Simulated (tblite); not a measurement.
Calculated harmonic vibrations of the isolated species, GFN2-xTB (tblite), most abundant isotopes, no scaling. The method is semi-empirical: single wavenumbers can be off by several per cent or more. Modes of hydrogen on phosphorus and silicon can be 10 to 20 % off. One conformer each. Thermal functions are those of the rigid rotor and harmonic oscillator, without mixing of conformers.

Problem. Order these by their ideal-gas entropy at 298.15 K and 1 bar, highest first (cal/(mol K)).
A. `O=C(O)[Si@@H]1C[SiH2][SiH2]O1`
B. `C=C(Cl)O/C=C\C(=O)O`
C. `C(=C)(C)P(CP)C`
D. `C=CO[Si@](N)(O)[SiH3]`
E. `C1(=O)[C@@H](O[SiH2]O1)CC`

Solution. A (107.1), D (105.7), C (102.3), B (99.8), E (90.6).

```csv
SMILES,atoms,mass (u),symmetry number,modes under 300 cm⁻¹,ZPE (kcal/mol),S translation (cal/(mol K)),S rotation,S vibration,S,Cp
O=C(O)[Si@@H]1C[SiH2][SiH2]O1,16,163.98,1,7,59.9,41.2,29.9,36.0,107.1,44.0
C=CO[Si@](N)(O)[SiH3],16,135.02,1,10,68.8,40.6,29.0,36.1,105.7,42.5
C=C(C)P(C)CP,19,134.04,1,9,94.8,40.6,29.2,32.5,102.3,40.3
C=C(Cl)O/C=C\C(=O)O,14,147.99,1,6,57.5,40.9,29.9,28.9,99.8,35.0
CC[C@@H]1O[SiH2]OC1=O,16,132.02,1,6,73.9,40.6,28.5,21.6,90.6,33.9
```

Entropies and Cp are for 298.15 K and 1 bar.

Run times: 5 timed runs behind this (GFN2-xTB harmonic vibrations; inputs of 14 to 19 atoms) needed 0.59 to 2.6 s of wall time each (median 0.78 s), on one thread of various Arm Neoverse and Intel Xeon processors. The hosts were shared with other jobs.
